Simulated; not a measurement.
The numbers below are computed, except where a source is named.
Species: V2+. Configuration: [Ar] 3d2.5 4s0.5 (fractional occupations, a model configuration). Code: a radial shooting solver on a logarithmic mesh with Libxc functionals. Model: scalar-relativistic Kohn-Sham, exchange-only r2SCAN, spin-polarised, spherical densities, finite nucleus; open shells are filled with parallel spins first; meta-GGA in the generalised Kohn-Sham scheme; Fermi nuclear charge, rms radius 3.6002 fm.

Local quantities along the radius. ELF = 1/(1 + alpha^2) is the electron localisation function; alpha = (tau - tau_W)/tau_unif compares the Pauli kinetic energy density with that of the uniform gas (summed over spins); r v_xc is r times the local exchange-correlation potential of spin up (hartree bohr, multiplicative part alone); -r V(r) is the screened charge that the Kohn-Sham potential of spin up presents (atomic units). tau is taken from the large components.

| r (bohr) | ELF | alpha | r v_xc | -r V(r) |
|---|---|---|---|---|
| 0.002187 | 1.000 | 0.01475 | -0.08565 | 22.87 |
| 0.002848 | 1.000 | 0.01498 | -0.09968 | 22.82 |
| 0.003709 | 1.000 | 0.01550 | -0.1178 | 22.76 |
| 0.004829 | 1.000 | 0.01638 | -0.1409 | 22.67 |
| 0.006289 | 1.000 | 0.01776 | -0.1699 | 22.56 |
| 0.008189 | 1.000 | 0.01988 | -0.2057 | 22.42 |
| 0.01066 | 0.999 | 0.02313 | -0.2493 | 22.23 |
| 0.01388 | 0.999 | 0.02829 | -0.3010 | 21.98 |
| 0.01808 | 0.999 | 0.03689 | -0.3606 | 21.67 |
| 0.02354 | 0.997 | 0.05218 | -0.4269 | 21.27 |
| 0.03065 | 0.993 | 0.08186 | -0.4980 | 20.78 |
| 0.03991 | 0.979 | 0.1457 | -0.5729 | 20.18 |
| 0.05197 | 0.919 | 0.2975 | -0.6515 | 19.46 |
| 0.06768 | 0.691 | 0.6682 | -0.6389 | 18.52 |
| 0.08812 | 0.353 | 1.353 | -0.5250 | 17.33 |
| 0.1147 | 0.277 | 1.616 | -0.6824 | 16.24 |
| 0.1494 | 0.497 | 1.006 | -0.8212 | 14.96 |
| 0.1946 | 0.763 | 0.5576 | -0.9752 | 13.55 |
| 0.2533 | 0.843 | 0.4324 | -1.037 | 12.03 |
| 0.3299 | 0.721 | 0.6221 | -1.001 | 10.49 |
| 0.4296 | 0.224 | 1.859 | -0.7343 | 8.789 |
| 0.5593 | 0.185 | 2.096 | -0.6221 | 7.207 |
| 0.7283 | 0.678 | 0.6893 | -1.201 | 6.294 |
| 0.9484 | 0.822 | 0.4648 | -1.225 | 5.015 |
| 1.235 | 0.731 | 0.6062 | -1.149 | 4.043 |
| 1.608 | 0.409 | 1.202 | -0.7409 | 3.147 |
| 2.094 | 0.159 | 2.303 | -0.6477 | 2.821 |
| 2.726 | 0.168 | 2.225 | -0.6162 | 2.679 |
| 3.55 | 0.262 | 1.676 | -0.5603 | 2.576 |
| 4.623 | 0.230 | 1.828 | -0.2108 | 2.213 |
| 6.019 | 0.071 | 3.627 | 0.3516 | 1.649 |
| 7.838 | 0.005 | 13.79 | 0.1886 | 1.811 |

On this mesh the ELF has minima near r = 0.10, 0.49, 2.4 bohr, which separate the shells, and maxima near 0.25 (0.84), 0.95 (0.82), 4.0 (0.27).

Self-consistent cycle (total energy in hartree, residual of the potential): 1: -946.178407, 3e+00; 2: -947.099629, 2e+00; 3: -947.481835, 4e-01; 4: -947.487515, 1e-01; 5: -947.491010, 5e-03; 6: -947.491009, 1e-03; 7: -947.491012, 1e-04; 8: -947.491012, 1e-04; 9: -947.491012, 6e-05; 10: -947.491012, 2e-05; 11: -947.491012, 4e-06; 12: -947.491012, 3e-06; 13: -947.491012, 3e-06; 14: -947.491012, 5e-07.

Timing: the run behind this took 0.14 s on one thread of Arm Neoverse V1. The host was shared with other jobs, which can slow a run.
